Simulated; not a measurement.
Ds, 110 electrons, occupied as [Rn] 5f14 6d9 7s1 (a chosen configuration; the ground configuration is not known). Method: Dirac Kohn-Sham, LB94 model potential, spin-unpolarised, spherical densities, finite nucleus; open shells fill j = l - 1/2 first; Fermi nuclear charge, rms radius 6.05 fm (estimated from 0.836 A^(1/3) + 0.57 fm); computed with a radial shooting solver on a logarithmic mesh with Libxc functionals.

X-ray form factor f0, the Fourier transform of the density (f0(0) = 110):

| sin(theta)/lambda (1/angstrom) | f0 (electrons) |
|---|---|
| 0.05 | 108.625 |
| 0.1 | 104.955 |
| 0.15 | 99.981 |
| 0.2 | 94.586 |
| 0.25 | 89.281 |
| 0.3 | 84.275 |
| 0.4 | 75.334 |
| 0.5 | 67.730 |
| 0.6 | 61.278 |
| 0.8 | 51.147 |
| 1 | 43.787 |
| 1.25 | 37.134 |
| 1.5 | 32.101 |
| 2 | 24.278 |

Timing: the calculation behind this took 2.7 s of wall time on one thread (processor not recorded).
